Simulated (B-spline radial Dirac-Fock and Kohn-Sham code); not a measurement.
## Fr: scattering cross sections and density moments

System: atomic francium in the configuration 1s2 2s2 2p6 3s2 3p6 3d10 4s2 4p6 4d10 4f14 5s2 5p6 5d10 6s2 6p6 6d1 (not the ground configuration).

Method: Dirac-Fock densities. Computed with a radial finite-basis atomic code.

| Item | Value |
| --- | --- |
| Sum of ⟨r⟩ | 57.79 bohr |
| Sum of ⟨r²⟩ | 145.5 bohr² |
| Sum of ⟨1/r⟩ | 713.02 per bohr |
| Langevin diamagnetic susceptibility | -115 × 10⁻⁶ cm³/mol |
| Lamb shielding (α²/3)Σ⟨1/r⟩ | 12660 ppm |

Coherent scattering is the Thomson cross section weighted by f₀², without anomalous dispersion; incoherent scattering is Klein-Nishina weighted by S. The Lamb formula is the non-relativistic shielding expression. Electron correlation is left out.

```
hν (keV)  coherent (b)  incoherent (b)  incoherent per electron (b)
       1          4785           1.537                       0.0177
       5          3138           9.558                        0.110
  8.0478          2313           14.08                        0.162
      10          1937           16.55                        0.190
      20         929.1           24.96                        0.287
      50         262.8           34.25                        0.394
     200         25.43           32.59                        0.375
     500         4.684           24.49                        0.281
```

Incoherent scattering overtakes coherent scattering between 50 and 200 keV.
